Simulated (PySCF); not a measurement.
Structure and largest two-photon cross section among the few lowest singlets (linear parallel light, single beam, Lorentzian half width 0.1 eV, states within 0.08 eV summed)

Computed with PySCF 2.14.0, TDDFT CAM-B3LYP/def2-TZVPD excited states, vertical, gas phase. Geometry: PBE0-D3(BJ)/def2-TZVP.

Each molecule in one low-energy conformer.

(1) How does the largest two-photon cross section among the few lowest singlets (linear parallel light, single beam, Lorentzian half width 0.1 eV, states within 0.08 eV summed) change along this series?
- CCCN (H on C replaced by CH2NH2)
- CCCCl (H on C replaced by CH2Cl)
- CCB(Cl)Cl (H on C replaced by BCl2)
- CCCF (H on C replaced by CH2F)
- CCCC#N (H on C replaced by CH2CN)
- CCB(F)F (H on C replaced by BF2)
- CCCO (H on C replaced by CH2OH)

Results:

(1) 
```csv
molecule,S1 (eV),f(S1),largest σ (GM),at photon λ (nm)
CCCN,5.96,0.013,0.9,349
CCCCl,7.26,0.001,1.5,290
CCB(Cl)Cl,6.15,0.000,0.7,309
CCCF,8.71,0.009,1.3,281
CCCC#N,7.70,0.000,1.2,290
CCB(F)F,8.33,0.011,0.5,275
CCCO,6.75,0.007,1.0,300
```
The largest two-photon cross section among the few lowest singlets (linear parallel light, single beam, Lorentzian half width 0.1 eV, states within 0.08 eV summed) is lowest for CCB(F)F and highest for CCCCl.

Timing: 7 timed runs behind this (inputs of 10 to 13 atoms) needed 26 to 69 s of wall time each (median 31 s), on one thread of various Arm Neoverse and Intel Xeon processors. The hosts were shared with other jobs, which can slow a run.
